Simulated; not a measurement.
`C[SiH2][SiH](C)F` + `[NH2][Ta]([NH2])(=[O])[Cl]` → `C[SiH](F)[SiH2]N` + `[CH3][Ta]([NH2])(=[O])[Cl]`  (redistribution)

Isolated molecules relaxed with PBE0-D4/def2-TZVP; ΔE leaves out vibrations. CCSD(T)/CBS adds triple-zeta CCSD(T) − MP2 to the extrapolated MP2 energy (def2 sets, frozen cores). Elements past krypton have def2 core potentials. For Ta outer-core shells are correlated without core-valence functions, which leaves a few kJ/mol of doubt a bond. Each species was taken in one conformer, which may not be the lowest.

| species | CCSD(T)/CBS(def2) energy (Eh) |
| --- | --- |
| `C[SiH2][SiH](C)F` | -759.55623 |
| `[NH2][Ta]([NH2])(=[O])[Cl]` | -703.86899 |
| `C[SiH](F)[SiH2]N` | -775.61955 |
| `[CH3][Ta]([NH2])(=[O])[Cl]` | -687.78239 |

(1) Work out ΔE.

Largest T1 diagnostic among the species: 0.020.

Answers

(1) ΔE = (-775.61955) + (-687.78239) − (-759.55623) − (-703.86899) = 0.02328 Eh = +61.1 kJ/mol.

From BLYP to BHLYP (50 % exact exchange), in def2-TZVPP and without D4, ΔE moves by −3.5 kJ/mol. At CCSD(T), def2-SVP lies +13.9 kJ/mol from the extrapolated value and def2-TZVPP +1.3 kJ/mol.

Wall times of runs on species here (9 to 14 atoms): PBE0-D4/def2-TZVPP single point (4 runs), 1.9 to 5.5 s each; CCSD(T)/def2-TZVPP single point (4 runs), 3 to 7.8 min each. They ran on 4 threads of AMD EPYC 9R45 or Arm Neoverse V1 (where recorded). Some hosts were shared with other jobs. The program was a development build.
